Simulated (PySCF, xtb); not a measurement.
C4H5F, SMILES F[C@H]1C=CC1.

Harmonic wavenumbers (cm⁻¹) from GFN2-xTB (xtb) at its own minimum, in rising order: 205, 376, 487, 727, 825, 847, 915, 961, 1009, 1021, 1033, 1094, 1153, 1170, 1199, 1252, 1294, 1442, 1653, 2929, 2999, 3017, 3129, 3151.

Problem. What does PBE0-D3(BJ)/def2-SVP run with PySCF give at its own minimum? (Estimate from the structure and the level; the computed values follow.)

Solution. 218, 397, 502, 693, 849, 891, 952, 971, 1012, 1026, 1079, 1141, 1195, 1231, 1235, 1336, 1383, 1450, 1669, 3070, 3075, 3141, 3211, 3245. Paired by order, the mean absolute difference is 48 cm⁻¹ and the zero-point energies are 48.4 and 50.0 kcal/mol.
